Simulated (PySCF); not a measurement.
The same groups moved round the core (thieno[3,2-b]thiophene methoxy+silyl). All species are isolated molecules in the gas phase. One relaxed conformer stands for each flexible species; it need not be the lowest. Strings in code marks are SMILES.

The S1 excitation (TDA) from two functionals at the same geometries (PBE0-D3(BJ)/def2-SVP), both in PySCF: PBE-D3(BJ)/def2-TZVP and B3LYP-D3(BJ)/def2-TZVP. B3LYP has the VWN-RPA correlation part, as in Gaussian. Excitations are Tamm–Dancoff values on a coarser integration grid. The basis has no diffuse functions, so Rydberg states are missing or too high.

| species | PBE-D3(BJ)/def2-TZVP (eV) |
|---|---|
| `[SiH3]c1c(OC)c2sccc2s1` (C–O–C–C torsion 177°) | 3.89 |
| `COc1sc2c(c1)scc2[SiH3]` (C–O–C–S torsion 0°) | 3.98 |
| `c1(c2c(sc1)c(cs2)[SiH3])OC` (C–O–C–C torsion 0°) | 3.96 |
| `COc1csc2cc([SiH3])sc12` (C–O–C–C torsion 0°) | 3.90 |
| `[SiH3]c1c2sccc2sc1OC` (C–O–C–S torsion 1°) | 4.04 |

Q: What does B3LYP-D3(BJ)/def2-TZVP give for each?

A: 
- `[SiH3]c1c(OC)c2sccc2s1` (C–O–C–C torsion 177°): 4.31
- `COc1sc2c(c1)scc2[SiH3]` (C–O–C–S torsion 0°): 4.43
- `c1(c2c(sc1)c(cs2)[SiH3])OC` (C–O–C–C torsion 0°): 4.51
- `COc1csc2cc([SiH3])sc12` (C–O–C–C torsion 0°): 4.38
- `[SiH3]c1c2sccc2sc1OC` (C–O–C–S torsion 1°): 4.50
Over these rows, drawn at random from the members with no instability flagged (it was tested for open shells, ions and some series alone), PBE minus B3LYP-D3(BJ): mean -0.47 eV, from -0.55 eV to -0.42 eV.
